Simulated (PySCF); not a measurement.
diiodomethane (CH₂I₂), singlet, geometry from GFN2-xTB (core potentials on I).

The PySCF input:
```python
from pyscf import gto, scf, dft

mol = gto.M(
    atom='''
I    -1.80131757    0.10352545    0.01056948
C    -0.00641288   -1.07119395    0.02814670
I     1.80242387    0.08126803   -0.01542511
H    -0.00348778   -1.66000468    0.93782473
H    -0.01666866   -1.70688575   -0.84935629
''',
    basis='def2-tzvpp',
    ecp={'I': 'def2-tzvpp'},
    verbose=4,
)

mf = dft.RKS(mol)
mf.xc = 'pbe'
mf = mf.density_fit(auxbasis='def2-universal-jkfit')
mf.kernel()
```

### Question
What does this run give for the Mulliken (on the basis functions themselves) charges in atom order, total energy, dipole moment?

### Answer

* **Mulliken (on the basis functions themselves) charges in atom order**: I1 -0.02, C2 -0.37, I3 -0.02, H4 0.20, H5 0.20
* **total energy**: -634.6566 Eh
* **dipole moment**: 1.12 D

### Question
Roughly what does it cost on one core?

### Answer
around 16 core-seconds (rough).
